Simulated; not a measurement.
Reactions of C₄H₇NO, SMILES `C=C(C)C(N)=O`.

Calculated with an electronic-structure code (gas phase, PBE0-D4/def2-TZVP geometries, no zero-point term in ΔE). CCSD(T)/CBS is the MP2 limit (def2-TZVPP, def2-QZVPP) plus CCSD(T) − MP2 in def2-TZVPP, frozen cores. This one scheme is used for every species, atoms too. DFT in def2-TZVPP. B3LYP here is the variant with VWN-RPA as its local correlation; programs differ in this. Open shells (•) are unrestricted, without spin–orbit coupling. Spin–orbit coupling would lower the free atoms: a little for C, O. One conformer a species, not always the lowest.

```tsv
reaction	B3LYP-D4 (kJ/mol)	ωB97M-V (kJ/mol)	HF/CBS(def2) (kJ/mol)	B2PLYP (kJ/mol)	CCSD(T)/CBS(def2) (kJ/mol)
`C=C(C)C(N)=O` → `CCN=C=CO`	195	201	207	195	199
`C=C(C)C(N)=O` + NH₃ → `NC(N)=O` + `C=CC`	-14	-14	-34	-15	-7
`C=C(C)C(N)=O` + `CCC` → `C=C(C)CCC` + `NC=O`	24	24	24	24	22
`C=C(C)C(N)=O` → 4 C• + 7 H• + N• + O•	5516	5518	3919	5455	5485
`C=C(C)C(N)=O` → `CN(C)C#CO`	295	296	297	293	296
`C=C(C)C(N)=O` + `[SiH3]S` → `C=C(C)S[SiH3]` + `NC=O`	28	33	41	32	31
`C=C(C)C(N)=O` + H₂ → `NC=O` + `C=CC`	-27	-25	-53	-33	-24
`C=C(C)C(N)=O` → `C=CC(N)=O` + `[CH2]` (triplet)	439	449	294	436	447
`C=C(C)C(N)=O` → `O=C1CCCN1`	-35	-48	-43	-39	-44
```

Largest T1 diagnostic: 0.016, for `NC=O`.

Wall times of runs on species here: PBE0-D4/def2-TZVP vibrational analysis (11 runs), 0.15 s to 3.6 min each. They ran on 2 to 4 threads of various AMD EPYC and Arm Neoverse processors (where recorded). Some shared hosts; development build.
